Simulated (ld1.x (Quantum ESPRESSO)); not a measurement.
## Configuration tests for Fr (Z = 87) (TM)

```
Element                 : Fr (Z = 87)
Generator               : ld1.x (Quantum ESPRESSO) 7.5
Type                    : norm-conserving Troullier–Martins (Kleinman–Bylander form)
Functional              : PBE
Relativity              : fully relativistic
Frozen core             : [Xe] 4f14 5d10 6s2
Valence charge          : 7
Reference configuration : 6p6 6d0 7s0 7p1
Partial waves           : 7s (bound, empty): rc 3.50 bohr; 6p (bound): rc 2.60 bohr; 6d (bound, empty): rc 4.20 bohr; 5f channel at 0.05 Ry: rc 4.25 bohr
Local potential         : all-electron potential smoothed inside 2.10 bohr (lloc = -1)
Core correction         : Bessel-smoothed model core inside 2.40 bohr
```

Open shells are filled in proportion to 2j + 1 (rel_dist='average').

Occupied shells without a wave of their own: 7p. They enter only through the test configuration that unscreens the potential, and ld1.x also counts them in the model core charge.

Energies are relative to the spin-unpolarised reference configuration 6p6 6d0 7s0 7p1; without spin polarisation the order of configurations can differ from experiment. Not all tests gave a result: 1 of 6 tests not solved or not reliable. Left out of the table: 6p5 6d0 7s1 7p0 (solver errors, printed error -557 meV).

ld1.x takes every shell without a wave as core, so the model core holds the 7p electrons as well and exchange and correlation see them twice. This cancels in the reference configuration, but the file is broken for other ones, and its errors say nothing about a proper core correction.

```json
{"valence configuration": "6p6 6d0 7s1 7p0", "charge": "0", "ΔE all-electron (eV)": "-1.587", "error AE − PS (meV)": "-60"}
{"valence configuration": "6p6 6d0 7s0 7p0", "charge": "+1", "ΔE all-electron (eV)": "2.447", "error AE − PS (meV)": "-193"}
{"valence configuration": "6p6 6d0 7s0.5 7p0", "charge": "+0.5", "ΔE all-electron (eV)": "-0.053", "error AE − PS (meV)": "-119"}
{"valence configuration": "6p6 6d1 7s0 7p0", "charge": "0", "ΔE all-electron (eV)": "0.338", "error AE − PS (meV)": "-23"}
{"valence configuration": "6p6 6d0.5 7s0.5 7p0", "charge": "0", "ΔE all-electron (eV)": "-0.621", "error AE − PS (meV)": "-37"}
```

Levels in the configuration 6p6 6d0 7s1 7p0:

```
   level  all-electron (eV)  pseudo (eV)
6p j=1/2            -15.552      -15.717
6p j=3/2            -11.003      -11.150
7s j=1/2             -2.172       -2.268
```

Note: ghost state, extra bound levels that the all-electron valence spectrum of the same l lacks: s at -69.0 eV. A true bound ghost makes a file unfit for plane-wave use.

The calculation behind this needed 2.7 s of wall time on one thread (processor not recorded).
